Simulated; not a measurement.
Stepwise reaction of `CN([SiH2]O)[SiH2]O` with hydrogen, as a gas-phase model of exchange steps in deposition or etching. ΔE in kJ/mol.

Computed with an electronic-structure code on PBE0-D4/def2-TZVP structures; ΔE is electronic, products minus reactants. CCSD(T)/CBS is the MP2 limit (def2-TZVPP, def2-QZVPP) plus CCSD(T) − MP2 in def2-TZVPP, frozen cores. This one scheme is used for every species. DFT in def2-TZVPP. B3LYP here is the variant with VWN-RPA as its local correlation; programs differ in this. One conformer a species, not always the lowest.

```tsv
step	reaction	PBE-D4	B3LYP-D4	ωB97M-V	CCSD(T)/CBS
1	`CN([SiH2]O)[SiH2]O` + H₂ → `CN([SiH3])[SiH2]O` + H₂O	79.9	86.6	87.1	83.4
2	`CN([SiH3])[SiH2]O` + H₂ → `CN([SiH3])[SiH3]` + H₂O	82.7	87.6	88.7	85.9
```

**Question.** By hand: ΔE of the 2 steps together at CCSD(T)/CBS.

**Answer.** (83.4) + (85.9) = 169.3 kJ/mol, or 84.7 kJ/mol a step.

In ΔE the steps differ by no more than 2.5 kJ/mol. All are uphill at CCSD(T)/CBS. PBE-D4 differs from CCSD(T)/CBS by -3.5 to -3.2 kJ/mol a step. Isolated molecules leave out the surface, adducts and barriers. Largest T1 diagnostic: 0.011.

Wall times of runs on species here: PBE0-D4/def2-TZVP relaxation (5 runs), 0.15 s to 1.9 min each. They ran on 2 to 4 threads of AMD EPYC 7R13 or Intel Xeon Platinum 8488C (where recorded), plus one NVIDIA H100 GPU for 2 of the runs. Some shared hosts and GPUs; development build.
